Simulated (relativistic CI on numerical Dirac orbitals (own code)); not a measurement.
# Rg⁷⁰⁺: computed level list

Method of calculation: Dirac-Coulomb-Breit CI, orbitals from a KLI potential per configuration, a model potential for QED, unscaled Slater integrals (own radial code, finite nucleus).

Configurations in the expansion (outside the closed core [Ar] 3d10): 4s²4p⁶4d⁵, 4s²4p⁶4d⁴4f, 4s²4p⁵4d⁶, 4s4p⁶4d⁵4f, 4p⁶4d⁷, 4p⁵4d⁸, 4s²4p⁶4d³5s², 4s²4p⁶4d²4f5s², 4s4p⁶4d³4f5s². Double excitations out of closed p, d and f shells are left out; levels of such configurations are missing from the list, as are those of other unlisted configurations, and high levels can miss mixing partners.

The lowest level is 4s²4p⁶4d⁵ ²D5/2, with 29 % of that term; Hund's rules for 4s²4p⁶4d⁵ give ⁶S with J = 5/2, of which the calculation keeps J, while another term leads.

| No. | Configuration | Term | J | E (eV) | % | Next component (%) | jj configuration (%) |
| --- | --- | --- | --- | --- | --- | --- | --- |
| 1 | 4s²4p⁶4d⁵ | ²D | 5/2 | 0.000 | 29 | 21 ⁴P | 4d5/2 (100) |
| 2 | 4s²4p⁶4d⁵ | ⁶S | 5/2 | 139.648 | 28 | 26 ⁴P | 4d3/2^3 4d5/2^2 (99) |
| 3 | 4s²4p⁶4d⁵ | ⁴G | 7/2 | 147.714 | 28 | 26 ²F | 4d3/2^3 4d5/2^2 (100) |
| 4 | 4s²4p⁶4d⁵ | ²H | 11/2 | 148.990 | 48 | 27 ⁴G | 4d3/2^3 4d5/2^2 (100) |
| 5 | 4s²4p⁶4d⁵ | ⁴D | 3/2 | 149.235 | 36 | 25 ⁴P | 4d3/2^3 4d5/2^2 (100) |
| 6 | 4s²4p⁶4d⁵ | ²G | 9/2 | 153.169 | 39 | 23 ⁴F | 4d3/2^3 4d5/2^2 (100) |
| 7 | 4s²4p⁶4d⁵ | ²D | 5/2 | 156.326 | 43 | 22 ²F | 4d3/2^3 4d5/2^2 (100) |
| 8 | 4s²4p⁶4d⁵ | ²F | 7/2 | 159.053 | 40 | 39 ²G | 4d3/2^3 4d5/2^2 (100) |
| 9 | 4s²4p⁶4d⁵ | ²S | 1/2 | 160.361 | 38 | 30 ⁴P | 4d3/2^3 4d5/2^2 (99) |
| 10 | 4s²4p⁶4d⁵ | ²D | 3/2 | 173.427 | 68 | 14 ⁴F | 4d3/2^3 4d5/2^2 (99) |
| 11 | 4s²4p⁶4d⁵ | ⁶S | 5/2 | 286.285 | 41 | 26 ⁴G | 4d3/2^2 4d5/2^3 (99) |
| 12 | 4s²4p⁶4d⁵ | ⁴D | 7/2 | 293.228 | 52 | 43 ⁴G | 4d3/2^2 4d5/2^3 (100) |
| 13 | 4s²4p⁶4d⁵ | ⁴G | 11/2 | 293.718 | 52 | 48 ²I | 4d3/2^2 4d5/2^3 (100) |
| 14 | 4s²4p⁶4d⁵ | ⁴G | 9/2 | 295.072 | 66 | 34 ²G | 4d3/2^2 4d5/2^3 (100) |
| 15 | 4s²4p⁶4d⁵ | ²I | 13/2 | 297.778 | 100 |  | 4d3/2^2 4d5/2^3 (100) |
| 16 | 4s²4p⁶4d⁵ | ⁴D | 1/2 | 298.650 | 80 | 20 ²S | 4d3/2^2 4d5/2^3 (100) |
| 17 | 4s²4p⁶4d⁵ | ⁴P | 3/2 | 299.823 | 54 | 36 ⁴F | 4d3/2^2 4d5/2^3 (100) |
| 18 | 4s²4p⁶4d⁵ | ²F | 5/2 | 300.407 | 42 | 34 ⁴D | 4d3/2^2 4d5/2^3 (100) |
| 19 | 4s²4p⁶4d⁵ | ²H | 9/2 | 304.488 | 53 | 47 ⁴F | 4d3/2^2 4d5/2^3 (100) |
| 20 | 4s²4p⁶4d⁵ | ²G | 7/2 | 306.294 | 61 | 36 ²F | 4d3/2^2 4d5/2^3 (100) |
| 21 | 4s²4p⁶4d⁵ | ⁴F | 5/2 | 307.451 | 66 | 27 ²D | 4d3/2^2 4d5/2^3 (100) |
| 22 | 4s²4p⁶4d⁵ | ²D | 3/2 | 307.550 | 81 | 19 ⁴D | 4d3/2^2 4d5/2^3 (99) |
| 23 | 4s²4p⁶4d⁵ | ⁴P | 1/2 | 312.354 | 52 | 46 ²P | 4d3/2^2 4d5/2^3 (98) |
| 24 | 4s²4p⁶4d⁵ | ²G | 7/2 | 312.665 | 50 | 30 ²F | 4d3/2^2 4d5/2^3 (100) |
| 25 | 4s²4p⁶4d⁵ | ²G | 9/2 | 318.997 | 82 | 9 ⁴F | 4d3/2^2 4d5/2^3 (100) |
| 26 | 4s²4p⁶4d⁵ | ²P | 3/2 | 329.526 | 74 | 23 ²D | 4d3/2^2 4d5/2^3 (100) |
| 27 | 4s²4p⁶4d⁵ | ²D | 5/2 | 333.211 | 83 | 9 ²F | 4d3/2^2 4d5/2^3 (100) |
| 28 | 4s²4p⁶4d⁴4f | ⁴G° | 5/2 | 357.907 | 29 | 25 ²F° | 4d3/2^4 4f5/2 (99) |
| 29 | 4s²4p⁶4d⁴4f | ²F° | 7/2 | 415.424 | 18 | 17 ⁴F° | 4d3/2^4 4f7/2 (91) |
| 30 | 4s²4p⁶4d⁵ | ⁴P | 5/2 | 441.656 | 32 | 24 ²F | 4d3/2 4d5/2^4 (100) |

Energies count from the lowest computed level; ° marks odd parity. Filled j subshells are mostly left out of the jj labels.

The mean weight of the leading LS term, summed over parents, in these 30 levels is 52 %, and that of the leading jj configuration (from the same eigenvectors) 99 %, so jj coupling describes them better and the LS labels are nominal.

At this charge energies of transitions that change n are usually good to better than 1 %, and those within a shell (Δn = 0) to a few per cent.

LS names give the leading component of a level, which can be under half, so a name can repeat, a term be missing and a line seem to break the LS rules.

The run behind this needed 1.8 s on one thread of Arm Neoverse N1. The host was shared with other jobs, which can slow a run.
